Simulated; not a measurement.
Reactions of CH9FSi3 (`FC([SiH3])[SiH2][SiH3]`).

Isolated molecules relaxed with PBE0-D4/def2-TZVP; ΔE leaves out vibrations. CBS: MP2 limit from def2 TZ/QZ plus the TZ coupled-cluster correction, frozen cores. This one scheme is used for every species. DFT in def2-TZVPP. One conformer a species, not always the lowest.

```csv
reaction,CCSD(T)/CBS(def2) (kJ/mol)
`FC([SiH3])[SiH2][SiH3]` + H–F → `FC(F)[SiH2][SiH3]` + SiH₄,51
`FC([SiH3])[SiH2][SiH3]` + `CBS` → `CBS[SiH3]` + `FC[SiH2][SiH3]`,-63
`FC([SiH3])[SiH2][SiH3]` + `OBF` → `OB(F)[SiH2][SiH3]` + `FC[SiH3]`,?
`FC([SiH3])[SiH2][SiH3]` + `SS` → `FC([SiH3])SS` + `[SiH3][SiH3]`,?
`FC([SiH3])[SiH2][SiH3]` + `O[SiH3]` → `[SiH3]O[SiH3]` + `FC[SiH2][SiH3]`,-116
`FC([SiH3])[SiH2][SiH3]` + `[NH2][AlH2]` → `[AlH2][NH][SiH2][SiH3]` + `FC[SiH3]`,-60
```

Problem. Fill in the missing values. (An estimate is asked.)

Solution. The calculation gave: `FC([SiH3])[SiH2][SiH3]` + `OBF` → `OB(F)[SiH2][SiH3]` + `FC[SiH3]`: +7.1 kJ/mol; `FC([SiH3])[SiH2][SiH3]` + `SS` → `FC([SiH3])SS` + `[SiH3][SiH3]`: +8.5 kJ/mol.

Largest T1 diagnostic: 0.014, for `OB(F)[SiH2][SiH3]`.

Wall times of runs on species here: PBE0-D4/def2-TZVP vibrational analysis (11 runs), 1.2 s to 3.4 min each. They ran on 2 to 4 threads of Arm Neoverse V1 or Arm Neoverse V2 (where recorded). Some shared hosts; development build.
